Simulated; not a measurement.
Calculated with an electronic-structure code (gas phase, PBE0-D4/def2-TZVP geometries, no zero-point term in ΔE). CBS: MP2 limit from def2 TZ/QZ plus the TZ coupled-cluster correction, frozen cores. Functionals use def2-TZVPP. For Br, Ge outer-core shells are correlated without core-valence functions, which leaves a few kJ/mol of doubt a bond. Scalar relativity is left out up to krypton. One conformer a species, not always the lowest.

Reaction (ligand exchange at a Ge–Br bond): `[CH3][GeH]([F])[Br]` + `CC(C)(C)N` → `[CH3][GeH]([F])[NH]C(C)(C)C` + HBr

```json
{"species": "`[CH3][GeH]([F])[Br]`", "PBE-D4 energy (Eh)": "-4790.81910"}
{"species": "`CC(C)(C)N`", "PBE-D4 energy (Eh)": "-213.59952"}
{"species": "`[CH3][GeH]([F])[NH]C(C)(C)C`", "PBE-D4 energy (Eh)": "-2430.02346"}
{"species": "HBr", "PBE-D4 energy (Eh)": "-2574.36879"}
```

Q: Work out ΔE.

A: ΔE = (-2430.02346) + (-2574.36879) − (-4790.81910) − (-213.59952) = 0.02637 Eh = +69.2 kJ/mol. CCSD(T)/CBS gives +61.3 kJ/mol.

Largest T1 diagnostic among the species: 0.011.

At CCSD(T), def2-SVP lies −12.0 kJ/mol from the extrapolated value and def2-TZVPP −3.2 kJ/mol. In def2-TZVPP, CCSD(T) changes the Hartree–Fock value by −27.4 kJ/mol (the triples alone add −3.0 kJ/mol) and MP2 changes it by −25.8 kJ/mol. The D4 term adds −12.2 kJ/mol with B3LYP and −7.5 kJ/mol with PBE0; it sums over pairs of atoms, weighted by their polarisabilities, and B3LYP, whose exchange is more repulsive, gets the larger term.

B3LYP here is the variant with VWN-RPA as its local correlation; programs differ in this.

Wall-clock times of runs on species here (2 to 22 atoms): PBE-D4/def2-TZVPP single point (4 runs), 0.55 to 4.4 s each on 2 to 6 threads, plus one NVIDIA H100 GPU for one of the runs; PBE0-D4/def2-TZVP vibrational analysis (3 runs), 3.5 s to 5.1 min each on 2 to 4 threads. They ran on AMD EPYC 7R13 or Arm Neoverse V2 (where recorded). Some hosts and some GPUs were shared with other jobs. The program was a development build.
